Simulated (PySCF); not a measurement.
The aim was a calculation of Cl₄MoO (SMILES [O]=[Mo]([Cl])([Cl])([Cl])[Cl]), singlet, at a GFN2-xTB geometry (such geometries of metal compounds can be far from the true shape) (core potentials on Mo) with PySCF with DF-BLYP/def2-SVP.

PySCF was given this input:
```python
from pyscf import gto, scf, dft

mol = gto.Mole()
mol.atom = '''
    Mo    0.183455   -0.046223    0.171676
    O     1.353595   -0.341047    1.266692
    Cl   -1.406310    0.354329   -1.316023
    Cl    0.330105    2.171648    0.450281
    Cl    1.327382   -1.037726   -1.479514
    Cl   -1.341402   -1.213562    1.325023
'''
mol.basis = 'def2-svp'
mol.ecp = {'Mo': 'def2-svp'}
mol.charge = 0
mol.spin = 0
mol.verbose = 4
mol.build()

mf = dft.RKS(mol)
mf.xc = 'blyp'
mf.disp = 'd3-bj'
mf = mf.density_fit(auxbasis='def2-universal-jkfit')
mf.kernel()
mf.analyze()
```

Output, abridged:

```
number of NR pGTOs = 225
number of NR cGTOs = 117
basis = def2-svp
ecp = {'Mo': 'def2-svp'}

******** <class 'pyscf.df.df_jk.DFRKS'> ********
method = DFRKS
initial guess = minao
damping factor = 0
level_shift factor = 0
DIIS = <class 'pyscf.scf.diis.CDIIS'>
diis_start_cycle = 1
diis_space = 8
diis_damp = 0
SCF conv_tol = 1e-09
SCF conv_tol_grad = None
SCF max_cycles = 50
direct_scf = False
XC library pyscf.dft.libxc version 7.1.2
    S. Lehtola, C. Steigemann, M. J. T. Oliveira, and M. A. L. Marques,  SoftwareX 7, 1–5 (2018)
XC functionals = blyp
    A. D. Becke,  Phys. Rev. A 38, 3098 (1988)
    C. Lee, W. Yang, and R. G. Parr,  Phys. Rev. B 37, 785 (1988)
    B. Miehlich, A. Savin, H. Stoll, and H. Preuss,  Chem. Phys. Lett. 157, 200 (1989)
radial grids:
    Treutler-Ahlrichs [JCP 102, 346 (1995); DOI:10.1063/1.469408] (M4) radial grids

becke partition: Becke, JCP 88, 2547 (1988); DOI:10.1063/1.454033
pruning grids: <function nwchem_prune>
grids dens level: 3
symmetrized grids: False
atomic radii adjust function: <function treutler_atomic_radii_adjust>
small_rho_cutoff = 0
Set gradient conv threshold to 3.16228e-05
Initial guess from minao.
tot grids = 112040
Traceback (most recent call last):
  File "input.py", line 23, in <module>
  File "<string>", line 2, in kernel
  File "site-packages/pyscf/scf/hf.py", line 2099, in scf
  File "site-packages/pyscf/scf/hf.py", line 133, in kernel
  File "site-packages/pyscf/scf/hf.py", line 311, in energy_tot
  File "site-packages/pyscf/scf/dispersion.py", line 256, in check_disp
ValueError: Unknown dispersion version d3-bj.
```

Problem. What went wrong, and how is it mended?

Solution. The dispersion key is misspelt. The program stops before any SCF cycle: `ValueError: Unknown dispersion version d3-bj.`. Mend: drop it, as the mended run does, or spell it d3bj.
```diff
 mf.xc = 'blyp'
-mf.disp = 'd3-bj'
 mf = mf.density_fit(auxbasis='def2-universal-jkfit')
```
The mended run converges to -1983.73087 Eh.
